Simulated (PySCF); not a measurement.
**29Si chemical shifts**

[PySCF 2.14.0 with density-fitted response routines: GFN2-xTB geometry; σ from GIAO-PBE0/pcSseg-1; relativity neglected; fast rotation and ring inversion assumed for equivalent nuclei; gas phase; single conformer]

Shieldings were converted by a linear fit to measured shifts: 29Si: δ = 279.94 − 0.822σ (rms 8.9 ppm, 72 shifts, 25.8 ppm with the 6 outliers that the fit left out vs TMS, solution or neat liquid). Occasional misses reach two or three times the rms, and more in compound classes unlike the fitted ones.

Question: Give the 29Si shifts of `CO[C@@H]1[SiH2]C[SiH2]C[Si@@H]1N`, `C=C(F)[Si]1(C[SiH3])[SiH2]O[SiH2]1`, `C/C(=C/N([SiH3])[SiH3])CO[SiH3]`, `O=CCCC([SiH3])([SiH3])N[SiH3]`.

Answer: 
```tsv
compound	environment	δ (ppm)
[CH3:1][O:2][C@@H:3]1[SiH2:4][CH2:5][SiH2:6][CH2:7][Si@@H:8]1[NH2:9]	Si8: silicon bonded to 2 C, N, H, in a 6-membered ring	-22.9
[CH3:1][O:2][C@@H:3]1[SiH2:4][CH2:5][SiH2:6][CH2:7][Si@@H:8]1[NH2:9]	Si6: silicon bonded to 2 C, 2 H, in a 6-membered ring	-45.4
[CH3:1][O:2][C@@H:3]1[SiH2:4][CH2:5][SiH2:6][CH2:7][Si@@H:8]1[NH2:9]	Si4: silicon bonded to 2 C, 2 H, in a 6-membered ring	-54.2
[CH2:1]=[C:2]([F:3])[Si:4]1([CH2:5][SiH3:6])[SiH2:7][O:8][SiH2:9]1	Si4: silicon bonded to 2 C, 2 Si, in a 4-membered ring	9.1
[CH2:1]=[C:2]([F:3])[Si:4]1([CH2:5][SiH3:6])[SiH2:7][O:8][SiH2:9]1	Si7/9: silicon bonded to O, Si, 2 H, in a 4-membered ring (×2)	-4.3
[CH2:1]=[C:2]([F:3])[Si:4]1([CH2:5][SiH3:6])[SiH2:7][O:8][SiH2:9]1	Si6: silicon bonded to C, 3 H	-69.2
[CH3:1]/[C:2](=[CH:3]/[N:4]([SiH3:5])[SiH3:6])[CH2:7][O:8][SiH3:9]	Si9: silicon bonded to O, 3 H	-38.9
[CH3:1]/[C:2](=[CH:3]/[N:4]([SiH3:5])[SiH3:6])[CH2:7][O:8][SiH3:9]	Si5/6: silicon bonded to N, 3 H (×2)	-43.9
[O:1]=[CH:2][CH2:3][CH2:4][C:5]([SiH3:6])([SiH3:7])[NH:8][SiH3:9]	Si6/7: silicon bonded to C, 3 H (×2)	-59.5
[O:1]=[CH:2][CH2:3][CH2:4][C:5]([SiH3:6])([SiH3:7])[NH:8][SiH3:9]	Si9: silicon bonded to N, 3 H	-61.5
```

Question: Order these by 29Si shift, lowest first.
A. FCCCC([SiH3])[SiH3]
B. C=C(C)[SiH2][C@H](F)C(C)=O
C. CCNC(=O)[Si@H](N)OC
D. FC(F)[SiH]1CC=CC1
E. C=C(C)[C@@H]1CCO[Si@H]1F

Answer: A (-61.3 ppm, silicon bonded to C, 3 H), C (-45.5 ppm, silicon bonded to C, N, O, H), B (-36.0 ppm, silicon bonded to 2 C, 2 H), D (-14.7 ppm, silicon bonded to 3 C, H, in a 5-membered ring), E (-3.9 ppm, silicon bonded to C, F, O, H, in a 5-membered ring).

Run times: 9 timed runs behind this (PBE0/pcSseg-1 NMR shielding; inputs of 16 to 24 atoms) took 78 s to 3.4 min of wall time each (median 1.7 min), on one thread of various Arm Neoverse and Intel Xeon processors. The hosts were shared with other jobs.
